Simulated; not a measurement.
**Nudged elastic band run: CH6AlBO**

input.yaml

```yaml
crystal:
  periodic: [false, false, false]
  atoms:
    - { symbol: B, position_ang: [-1.152852, 1.804711, -0.088546] }
    - { symbol: Al, position_ang: [0.053285, 0.104153, -0.377195] }
    - { symbol: C, position_ang: [0.509719, -1.224731, 0.975609] }
    - { symbol: O, position_ang: [0.638961, -0.059635, -1.976405] }
    - { symbol: H, position_ang: [-0.708234, 2.892878, 0.256148] }
    - { symbol: H, position_ang: [-2.370518, 1.793101, -0.222497] }
    - { symbol: H, position_ang: [0.076095, -2.215981, 0.713431] }
    - { symbol: H, position_ang: [1.611488, -1.363895, 1.047415] }
    - { symbol: H, position_ang: [0.138489, -0.958782, 1.98842] }
    - { symbol: H, position_ang: [1.203545, -0.771809, -2.31638] }
basis:
  gaussian: { orbitals: def2-SVP }
hamiltonian:
  xc: lda
neb:
  order_check: false
  images: 9
  f_tol: 0.05
  max_iterations: 39
  final_atoms:
    - { symbol: B, position_ang: [-1.1463991, 1.81204653, -0.08770447] }
    - { symbol: Al, position_ang: [0.0459758, 0.10065166, -0.37325996] }
    - { symbol: C, position_ang: [0.50948888, -1.22783783, 0.97668904] }
    - { symbol: O, position_ang: [0.62175943, -0.06645282, -1.97563275] }
    - { symbol: H, position_ang: [-2.36326524, 1.8118541, -0.22827514] }
    - { symbol: H, position_ang: [-0.69082335, 2.89589848, 0.2562294] }
    - { symbol: H, position_ang: [0.12057635, -2.23097396, 0.69080446] }
    - { symbol: H, position_ang: [1.61377994, -1.3267702, 1.07491466] }
    - { symbol: H, position_ang: [0.10459971, -0.9887385, 1.98324299] }
    - { symbol: H, position_ang: [1.18428558, -0.77966747, -2.31700824] }
  initial_path:
    images:
      - { positions_ang: [[-1.152852, 1.804711, -0.088546], [0.053285, 0.104153, -0.377195], [0.509719, -1.224731, 0.975609], [0.638961, -0.059635, -1.976405], [-0.708234, 2.892878, 0.256148], [-2.370518, 1.793101, -0.222497], [0.076095, -2.215981, 0.713431], [1.611488, -1.363895, 1.047415], [0.138489, -0.958782, 1.98842], [1.203545, -0.771809, -2.31638]] }
      - { positions_ang: [[-1.136405, 1.81083552, -0.10614451], [0.0552707, 0.10338713, -0.347715], [0.49754391, -1.25423588, 0.99613336], [0.66348053, -0.04840222, -1.92712472], [-0.81404844, 2.81773719, -0.01929725], [-2.25049866, 1.85632642, -0.03217271], [0.08145655, -2.24146704, 0.71180553], [1.59416134, -1.38879792, 1.08835212], [0.10815434, -1.01371508, 2.00266185], [1.20086273, -0.64165812, -2.36649868]] }
      - { positions_ang: [[-1.11995801, 1.81696004, -0.12374302], [0.0572564, 0.10262125, -0.318235], [0.48536882, -1.28374076, 1.01665773], [0.68800006, -0.03716944, -1.87784443], [-0.91986287, 2.74259637, -0.2947425], [-2.13047932, 1.91955185, 0.15815158], [0.0868181, -2.26695307, 0.71018005], [1.57683467, -1.41370084, 1.12928924], [0.07781969, -1.06864817, 2.01690371], [1.19818047, -0.51150724, -2.41661737]] }
      - { positions_ang: [[-1.10351101, 1.82308456, -0.14134153], [0.05924211, 0.10185538, -0.28875499], [0.47319372, -1.31324564, 1.03718209], [0.71251959, -0.02593665, -1.82856415], [-1.02567731, 2.66745556, -0.57018775], [-2.01045998, 1.98277727, 0.34847587], [0.09217964, -2.29243911, 0.70855458], [1.55950801, -1.43860376, 1.17022636], [0.04748503, -1.12358125, 2.03114556], [1.1954982, -0.38135635, -2.46673605]] }
      - { positions_ang: [[-1.08706402, 1.82920908, -0.15894004], [0.06122781, 0.10108951, -0.25927499], [0.46101863, -1.34275051, 1.05770646], [0.73703912, -0.01470387, -1.77928386], [-1.13149175, 2.59231474, -0.845633], [-1.89044064, 2.0460027, 0.53880016], [0.09754119, -2.31792515, 0.7069291], [1.54218134, -1.46350669, 1.21116348], [0.01715037, -1.17851434, 2.04538741], [1.19281594, -0.25120547, -2.51685473]] }
      - { positions_ang: [[-1.07061702, 1.8353336, -0.17653855], [0.06321351, 0.10032363, -0.22979499], [0.44884354, -1.37225539, 1.07823082], [0.76155866, -0.00347109, -1.73000358], [-1.23730619, 2.51717393, -1.12107825], [-1.7704213, 2.10922812, 0.72912445], [0.10290274, -2.34341118, 0.70530363], [1.52485468, -1.48840961, 1.2521006], [-0.01318428, -1.23344742, 2.05962927], [1.19013367, -0.12105459, -2.56697341]] }
      - { positions_ang: [[-1.08577344, 1.83067619, -0.15877173], [0.05976597, 0.10038924, -0.25848798], [0.46097261, -1.34337188, 1.05792247], [0.73359881, -0.01606744, -1.77912941], [-1.462498, 2.37610996, -0.94251763], [-1.55450171, 2.2665622, 0.63454544], [0.10643746, -2.32092374, 0.7024038], [1.54263973, -1.45608173, 1.21666341], [0.01037251, -1.18450564, 2.04435201], [1.18896405, -0.25277717, -2.51698038]] }
      - { positions_ang: [[-1.10092985, 1.82601877, -0.14100491], [0.05631843, 0.10045484, -0.28718098], [0.47310167, -1.31448837, 1.03761411], [0.70563897, -0.02866378, -1.82825525], [-1.68768981, 2.235046, -0.763957], [-1.33858212, 2.42389627, 0.53996643], [0.10997218, -2.29843629, 0.69950396], [1.56042478, -1.42375384, 1.18122622], [0.03392931, -1.13556386, 2.02907476], [1.18779443, -0.38449974, -2.46698734]] }
      - { positions_ang: [[-1.11608627, 1.82136136, -0.1232381], [0.05287089, 0.10052045, -0.31587397], [0.48523074, -1.28560485, 1.01730576], [0.67767912, -0.04126013, -1.87738108], [-1.91288162, 2.09398203, -0.58539638], [-1.12266253, 2.58123034, 0.44538742], [0.11350691, -2.27594885, 0.69660413], [1.57820983, -1.39142596, 1.14578904], [0.05748611, -1.08662207, 2.0137975], [1.18662481, -0.51622232, -2.41699431]] }
      - { positions_ang: [[-1.13124268, 1.81670394, -0.10547128], [0.04942334, 0.10058606, -0.34456696], [0.49735981, -1.25672134, 0.9969974], [0.64971928, -0.05385647, -1.92650692], [-2.13807343, 1.95291807, -0.40683576], [-0.90674294, 2.73856441, 0.35080841], [0.11704163, -2.2534614, 0.69370429], [1.59599488, -1.35909808, 1.11035185], [0.08104291, -1.03768029, 1.99852025], [1.1854552, -0.64794489, -2.36700127]] }
      - { positions_ang: [[-1.1463991, 1.81204653, -0.08770447], [0.0459758, 0.10065166, -0.37325996], [0.50948888, -1.22783783, 0.97668904], [0.62175943, -0.06645282, -1.97563275], [-2.36326524, 1.8118541, -0.22827514], [-0.69082335, 2.89589848, 0.2562294], [0.12057635, -2.23097396, 0.69080446], [1.61377994, -1.3267702, 1.07491466], [0.10459971, -0.9887385, 1.98324299], [1.18428558, -0.77966747, -2.31700824]] }
```

Run as:

```bash
$ dft run input.yaml --threads 1 --pin off --max-ram 2048MiB --backend cpu --events-out ev --progress --plain --runs-dir out
```

Output, in part (warnings, iteration lines, the closing report on the highest movable image, with atoms numbered from 0):

```
NEB end point (image 0): max|allowed force component| = 6.289e-3 eV/Å (the criterion of neb.relax_end_points is 1.000e-2)
NEB end point (image 10): max|allowed force component| = 1.380e-2 eV/Å (the criterion of neb.relax_end_points is 1.000e-2)
NEB iter   1: max|band force component| = 1.223e1 eV/Å  barrier→ = 3.5912 eV  barrier← = 3.5911 eV  Δτ_max = 0.1938 Å  (296 SCF iters)
NEB iter   2: max|band force component| = 2.807e0 eV/Å  barrier→ = 0.6292 eV  barrier← = 0.6291 eV  Δτ_max = 0.1963 Å  (269 SCF iters)
NEB iter   3: max|band force component| = 1.109e0 eV/Å  barrier→ = 0.2875 eV  barrier← = 0.2874 eV  Δτ_max = 0.1179 Å  (258 SCF iters)
NEB iter   4: max|band force component| = 2.911e-1 eV/Å  barrier→ = 0.2057 eV  barrier← = 0.2056 eV  CI = image 5  Δτ_max = 0.0346 Å  (248 SCF iters)
NEB iter   5: max|band force component| = 1.825e-1 eV/Å  barrier→ = 0.2040 eV  barrier← = 0.2039 eV  CI = image 5  Δτ_max = 0.0444 Å  (253 SCF iters)
NEB iter   6: max|band force component| = 1.908e-1 eV/Å  barrier→ = 0.2019 eV  barrier← = 0.2018 eV  CI = image 5  Δτ_max = 0.0223 Å  (252 SCF iters)
NEB iter   7: max|band force component| = 1.735e-1 eV/Å  barrier→ = 0.2006 eV  barrier← = 0.2005 eV  CI = image 5  Δτ_max = 0.0223 Å  (251 SCF iters)
NEB iter   8: max|band force component| = 1.692e-1 eV/Å  barrier→ = 0.1987 eV  barrier← = 0.1986 eV  CI = image 5  Δτ_max = 0.0445 Å  (247 SCF iters)
NEB iter   9: max|band force component| = 1.681e-1 eV/Å  barrier→ = 0.1940 eV  barrier← = 0.1939 eV  CI = image 5  Δτ_max = 0.0444 Å  (244 SCF iters)
NEB iter  10: max|band force component| = 1.688e-1 eV/Å  barrier→ = 0.1853 eV  barrier← = 0.1852 eV  CI = image 5  Δτ_max = 0.0447 Å  (244 SCF iters)
NEB iter  11: max|band force component| = 2.004e-1 eV/Å  barrier→ = 0.1734 eV  barrier← = 0.1733 eV  CI = image 5  Δτ_max = 0.0905 Å  (237 SCF iters)
NEB iter  12: max|band force component| = 2.331e-1 eV/Å  barrier→ = 0.1473 eV  barrier← = 0.1472 eV  CI = image 5  Δτ_max = 0.0896 Å  (243 SCF iters)
NEB iter  13: max|band force component| = 2.186e-1 eV/Å  barrier→ = 0.1232 eV  barrier← = 0.1232 eV  CI = image 5  Δτ_max = 0.0885 Å  (245 SCF iters)
NEB iter  14: max|band force component| = 1.737e-1 eV/Å  barrier→ = 0.1085 eV  barrier← = 0.1084 eV  CI = image 5  Δτ_max = 0.0896 Å  (246 SCF iters)
NEB iter  15: max|band force component| = 1.286e-1 eV/Å  barrier→ = 0.0984 eV  barrier← = 0.0984 eV  CI = image 5  Δτ_max = 0.1601 Å  (242 SCF iters)
NEB iter  16: max|band force component| = 2.736e-1 eV/Å  barrier→ = 0.0964 eV  barrier← = 0.0963 eV  CI = image 3  Δτ_max = 0.0824 Å  (245 SCF iters)
NEB iter  17: max|band force component| = 2.200e-1 eV/Å  barrier→ = 0.0934 eV  barrier← = 0.0933 eV  CI = image 5  Δτ_max = 0.0498 Å  (244 SCF iters)
NEB iter  18: max|band force component| = 1.422e-1 eV/Å  barrier→ = 0.0933 eV  barrier← = 0.0932 eV  CI = image 5  Δτ_max = 0.1639 Å  (223 SCF iters)
NEB iter  19: max|band force component| = 1.120e-1 eV/Å  barrier→ = 0.0932 eV  barrier← = 0.0932 eV  CI = image 5  Δτ_max = 0.0511 Å  (233 SCF iters)
NEB iter  20: max|band force component| = 7.295e-2 eV/Å  barrier→ = 0.0932 eV  barrier← = 0.0931 eV  CI = image 5  Δτ_max = 0.0192 Å  (223 SCF iters)
NEB iter  21: max|band force component| = 4.992e-2 eV/Å  barrier→ = 0.0932 eV  barrier← = 0.0931 eV  CI = image 5  Δτ_max = 0.0000 Å  (483 SCF iters)
Total energy: -10387.62899336 eV, -381.7383245183 hartree
Atom 0 at    -1.198913     1.814314    -0.094300 Å, force    -0.001649    -0.001275    -0.000670 eV/Å
Atom 1 at     0.077170     0.130756    -0.345309 Å, force     0.001203    -0.000382     0.000629 eV/Å
Atom 2 at     0.453527    -1.283402     0.941568 Å, force     0.001794     0.002180    -0.000558 eV/Å
Atom 3 at     0.822102     0.064044    -1.887575 Å, force     0.000792    -0.000221     0.001221 eV/Å
Atom 4 at    -1.359326     2.630319    -0.990755 Å, force     0.000505     0.000194     0.000281 eV/Å
Atom 5 at    -1.820279     2.045269     0.935029 Å, force    -0.000208    -0.000019    -0.000100 eV/Å
Atom 6 at    -0.001744    -2.246146     0.615684 Å, force    -0.001956     0.000007     0.000388 eV/Å
Atom 7 at     1.544611    -1.471276     1.051836 Å, force    -0.000771    -0.001207    -0.000921 eV/Å
Atom 8 at     0.045792    -1.052985     1.949155 Å, force     0.000660     0.000264     0.000197 eV/Å
Atom 9 at     1.437039    -0.630882    -2.175332 Å, force    -0.000369     0.000457    -0.000468 eV/Å
Dipole moment:     0.148205    -0.281454     0.096876 e Å
```

It converged. A vibrational analysis at the climbing image gives 2 clearly imaginary modes (157i, 45i cm⁻¹): a point of higher order, so a lower path passes nearby.

Final band (atoms are numbered from 1 in the order of the input):

```
image  path coordinate (Å)  energy (kcal/mol)  dihedral H5–B1–Al2–C3 (°)
    0                 0.00                0.0                         90
    1                 0.43                0.2                        109
    2                 0.86                0.7                        127
    3                 1.29                1.4                        145
    4                 1.72                1.9                        163
    5                 2.15                2.1                       -179
    6                 2.60                1.9                       -161
    7                 3.05                1.4                       -143
    8                 3.50                0.7                       -124
    9                 3.95                0.1                       -105
   10                 4.40                0.0                        -89
```

The run took 11 min on 1 thread of Intel(R) Xeon(R) Processor @ 2.50GHz (Skylake/Cascade Lake), with other jobs on the host, peak memory 0.13 GiB.
